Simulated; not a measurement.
Reactions of CH₆BBrSi, SMILES `[SiH3]BCBr`.

Isolated molecules relaxed with PBE0-D4/def2-TZVP; ΔE leaves out vibrations. CCSD(T)/CBS is the MP2 limit (def2-TZVPP, def2-QZVPP) plus CCSD(T) − MP2 in def2-TZVPP, frozen cores. This one scheme is used for every species. Functionals use def2-TZVPP. For Br outer-core shells are correlated without core-valence functions, which leaves a few kJ/mol of doubt a bond. Scalar relativity is left out up to krypton. One conformer a species, not always the lowest. Close contacts that the SMILES don't draw, and that count in the energies: Br···B 2.29 Å in `[SiH3]BCBr`; Br···B 2.32 Å in `BCBr`.

```tsv
reaction	PBE-D4 (kcal/mol)	r2SCAN-D4 (kcal/mol)	MP2/CBS(def2) (kcal/mol)	CCSD(T)/CBS(def2) (kcal/mol)
`[SiH3]BCBr` + `[OH][AlH2]` → `[AlH2][O][SiH3]` + `BCBr`	-22.4	-27.2	-29.2	-28.1
`[SiH3]BCBr` + `C[SiH3]` → `C[SiH2]B[SiH3]` + `CBr`	10.1	10.2	13.3	10.7
`[SiH3]BCBr` + `FC(F)F` → `BCBr` + `FC(F)(F)[SiH3]`	6.4	5.2	5.7	5.6
`[SiH3]BCBr` + `OCS` → `OCS[SiH3]` + `BCBr`	-16.2	-17.9	-18.8	-17.1
```

Largest T1 diagnostic: 0.013, for `C[SiH2]B[SiH3]`.

Wall times of runs on species here (5 to 13 atoms): PBE-D4/def2-TZVPP single point (11 runs), 0.65 to 4.4 s each; CCSD(T)/def2-QZVPP single point (2 runs), 30 to 44 s each. They ran on 2 to 4 threads of various AMD EPYC, Arm Neoverse and Intel Xeon processors (where recorded). Some hosts were shared with other jobs. The program was a development build.
